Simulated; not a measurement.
Reactions of `N[SiH]1BO1`.

Isolated molecules relaxed with PBE0-D4/def2-TZVP; ΔE leaves out vibrations. CCSD(T)/CBS is the MP2 limit (def2-TZVPP, def2-QZVPP) plus CCSD(T) − MP2 in def2-TZVPP, frozen cores. This one scheme is used for every species. DFT in def2-TZVPP. B3LYP here is the variant with VWN-RPA as its local correlation; programs differ in this. For Ge outer-core shells are correlated without core-valence functions, which leaves a few kJ/mol of doubt a bond. Scalar relativity is left out up to krypton. Each species was taken in one conformer, which may not be the lowest.

```json
{"reaction": "`N[SiH]1BO1` + `C[C@@H]1O[C@H]1C` → `CB1O[SiH]1N` + `CC1CO1`", "CCSD(T)/CBS(def2) (eV)": "-0.38"}
{"reaction": "`N[SiH]1BO1` + SiH₄ → `[SiH3][SiH]1BO1` + NH₃", "CCSD(T)/CBS(def2) (eV)": "0.66"}
{"reaction": "`N[SiH]1BO1` + `OBCO` → `OC[SiH]1BO1` + `NBO`", "CCSD(T)/CBS(def2) (eV)": "?"}
{"reaction": "`N[SiH]1BO1` + `COB(F)S` → `S[SiH]1BO1` + `COB(N)F`", "CCSD(T)/CBS(def2) (eV)": "-0.41"}
{"reaction": "`N[SiH]1BO1` + `C[CH](C)[GeH3]` → `[GeH3][SiH]1BO1` + `CC(C)N`", "CCSD(T)/CBS(def2) (eV)": "0.96"}
```

Fill in the missing values. (Best estimate.)

Computed: `N[SiH]1BO1` + `OBCO` → `OC[SiH]1BO1` + `NBO`: -0.27 eV.

Largest T1 diagnostic: 0.017, for `[SiH3][SiH]1BO1`.

Wall-clock times of runs on species here (4 to 14 atoms): PBE0-D4/def2-TZVPP single point (16 runs), 0.45 to 10 s each; PBE0-D4/def2-TZVP vibrational analysis (11 runs), 7.5 s to 12 min each. They ran on 2 to 4 threads of various AMD EPYC, Arm Neoverse and Intel Xeon processors (where recorded). Some hosts were shared, and the program was a development build.
